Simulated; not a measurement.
Reactions of C2H6FN (`CNCF`).

Isolated molecules relaxed with PBE0-D4/def2-TZVP; ΔE leaves out vibrations. CCSD(T)/CBS is the MP2 limit (def2-TZVPP, def2-QZVPP) plus CCSD(T) − MP2 in def2-TZVPP, frozen cores. This one scheme is used for every species. DFT in def2-TZVPP. For As, Ge outer-core shells are correlated without core-valence functions, which leaves a few kJ/mol of doubt a bond. Scalar relativity is left out up to krypton. One conformer a species, not always the lowest.

| reaction | B2PLYP (kJ/mol) | r2SCAN-D4 (kJ/mol) | ωB97M-V (kJ/mol) |
| --- | --- | --- | --- |
| `CNCF` + `OBF` → `FBOCF` + CH₃NH₂ | 40 | 42 | 41 |
| `CNCF` + `N=CF` → `C/N=C\F` + `NCF` | -12 | -12 | -9 |
| `CNCF` + CH₃NH₂ → `CNCNC` + H–F | 13 | 13 | 10 |
| `CNCF` + `[CH3][Ge]([NH2])([OH])[F]` → `C[O][Ge]([CH3])([NH2])[F]` + `NCF` | 23 | 24 | 24 |
| `CNCF` + `N#CO` → `N#COCF` + CH₃NH₂ | 36 | 38 | 38 |
| `CNCF` + `[AsH3]` → `CNC[AsH2]` + H–F | -2 | 1 | -2 |

(1) Give the CCSD(T)/CBS values in the same order. (Estimate.)

Largest T1 diagnostic: 0.014, for `N#CO`.

Answers

(1) The calculation gave: 41, -10, -1, 26, 37, -18 kJ/mol.

Wall times of runs on species here: CCSD(T)/def2-QZVPP single point (6 runs), 0.75 s to 5.7 min each. They ran on 2 threads of AMD EPYC 7R13 or Arm Neoverse V2 (where recorded), plus one NVIDIA H100 GPU for 2 of the runs. Some shared hosts and GPUs; development build.
